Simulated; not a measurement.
The berkelium ion Bk4+, configuration [Rn] 5f7 (the NIST ground configuration). Calculated with a radial shooting solver on a logarithmic mesh with Libxc functionals: Dirac Kohn-Sham, LDA (Slater exchange, Perdew-Zunger correlation), spin-unpolarised, spherical densities, point nucleus; open shells fill j = l - 1/2 first.

Normalised radial functions P(r) = r R(r) (large component), r in bohr:

r,5d3/2
0.0009488,0.0001
0.001096,0.0001
0.001276,0.0002
0.001485,0.0002
0.001729,0.0003
0.002013,0.0005
0.002343,0.0007
0.002728,0.0009
0.003175,0.0013
0.003697,0.0018
0.004269,0.0025
0.00497,0.0036
0.005786,0.0051
0.006736,0.0072
0.007841,0.0103
0.009129,0.0147
0.01063,0.0208
0.01237,0.0295
0.0144,0.0415
0.01663,0.0570
0.01936,0.0789
0.02254,0.1080
0.02624,0.1459
0.03055,0.1935
0.03557,0.2514
0.04141,0.3181
0.0482,0.3899
0.05612,0.4594
0.06481,0.5126
0.07545,0.5402
0.08783,0.5204
0.1023,0.4356
0.119,0.2756
0.1386,0.0448
0.1613,-0.2308
0.1878,-0.5015
0.2186,-0.7000
0.2525,-0.7599
0.294,-0.6430
0.3422,-0.3375
0.3984,0.1077
0.4638,0.5982
0.5399,1.0201
0.6286,1.2786
0.7317,1.3307
0.8519,1.1970
0.9838,0.9609
1.145,0.6756
1.333,0.4195
1.552,0.2287
1.807,0.1084
2.104,0.0439
2.449,0.0149
2.851,0.0041
3.319,0.0009
3.833,0.0002
4.462,0.0000
5.195,0.0000
6.048,0.0000
7.04,0.0000

5d3/2: eigenvalue -173.59 eV, 2 radial nodes at r = 0.142, 0.385 bohr, <r> = 0.771 bohr, 90 % of the charge inside 1.12 bohr.

Run time: the calculation behind this needed 0.23 s on one thread (processor not recorded).
